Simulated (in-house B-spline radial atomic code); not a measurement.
Orbital energies and mean radii along the 49-electron series, configuration 1s2 2s2 2p6 3s2 3p6 3d10 4s2 4p6 4d10 4f5/2(3). The effective charge is n√(-2ε), a non-relativistic measure. Computed with a B-spline radial code for spherical atoms: Dirac-Hartree-Fock, jj configuration that fills j = l - 1/2 first, finite nuclei.

```tsv
ion	Z	energy of 4p3/2 (Eh)	mean radius of 4p3/2 (bohr)	energy of 4d3/2 (Eh)	mean radius of 4d3/2 (bohr)	energy of 4f5/2 (Eh)	mean radius of 4f5/2 (bohr)	energy of 4d5/2 (Eh)	mean radius of 4d5/2 (bohr)	effective charge of 4p3/2
Pt29+	78	-53.692	0.42151	-46.697	0.41752	-37.433	0.40451	-45.6	0.42619	41.45
Au30+	79	-56.46	0.41341	-49.295	0.40868	-39.768	0.39463	-48.133	0.41733	42.506
Hg31+	80	?	?	?	?	?	?	?	?	?
Tl32+	81	-62.201	0.39808	-54.692	0.39206	-44.631	0.37635	-53.392	0.40069	44.614
Pb33+	82	-65.173	0.39082	-57.492	0.38424	-47.159	0.36788	-56.117	0.39286	45.668
Bi34+	83	-68.214	0.38381	-60.359	0.37672	-49.751	0.3598	-58.906	0.38533	46.721
Po35+	84	?	?	?	?	?	?	?	?	?
At36+	85	?	?	?	?	?	?	?	?	?
Rn37+	86	-77.744	0.36415	-69.366	0.35579	-57.911	0.33768	-67.655	0.36441	49.878
Fr38+	87	-81.057	0.35802	-72.504	0.3493	-60.758	0.33093	-70.7	0.35793	50.93
Ra39+	88	-84.439	0.35208	-75.71	0.34304	-63.67	0.32445	-73.808	0.35168	51.981
Ac40+	89	-87.891	0.34632	-78.984	0.337	-66.645	0.31824	-76.98	0.34565	53.033
Th41+	90	-91.411	0.34074	-82.327	0.33115	-69.685	0.31227	-80.215	0.33981	54.085
Pa42+	91	-95	0.33533	-85.738	0.32549	-72.788	0.30652	-83.515	0.33418	55.136
U43+	92	-98.659	0.33007	-89.217	0.32002	-75.955	0.30099	-86.878	0.32872	56.188
```

(1) Fill in the row of Hg31+.

(2) Fill in the row of Po35+.

(3) Fill in the row of At36+.

(4) How does the screening of 4p3/2 change?

Results:

(1) energy of 4p3/2 (Eh): -59.297; mean radius of 4p3/2 (bohr): 0.40561; energy of 4d3/2 (Eh): -51.96; mean radius of 4d3/2 (bohr): 0.4002; energy of 4f5/2 (Eh): -42.168; mean radius of 4f5/2 (bohr): 0.38526; energy of 4d5/2 (Eh): -50.73; mean radius of 4d5/2 (bohr): 0.40883; effective charge of 4p3/2: 43.56.

(2) energy of 4p3/2 (Eh): -71.322; mean radius of 4p3/2 (bohr): 0.37704; energy of 4d3/2 (Eh): -63.293; mean radius of 4d3/2 (bohr): 0.36948; energy of 4f5/2 (Eh): -52.407; mean radius of 4f5/2 (bohr): 0.35209; energy of 4d5/2 (Eh): -61.758; mean radius of 4d5/2 (bohr): 0.37809; effective charge of 4p3/2: 47.773.

(3) energy of 4p3/2 (Eh): -74.498; mean radius of 4p3/2 (bohr): 0.37049; energy of 4d3/2 (Eh): -66.296; mean radius of 4d3/2 (bohr): 0.36251; energy of 4f5/2 (Eh): -55.127; mean radius of 4f5/2 (bohr): 0.34473; energy of 4d5/2 (Eh): -64.675; mean radius of 4d5/2 (bohr): 0.37112; effective charge of 4p3/2: 48.826.

(4) Z less the effective charge goes from 36.55 at Z = 78 to 35.81 at Z = 92; as the effective charge is taken from the energy by the non-relativistic formula, relativistic binding enters this too.

Run times: 15 timed runs behind this needed 0.45 to 0.76 s of wall time each (median 0.56 s), on one thread (processor not recorded).
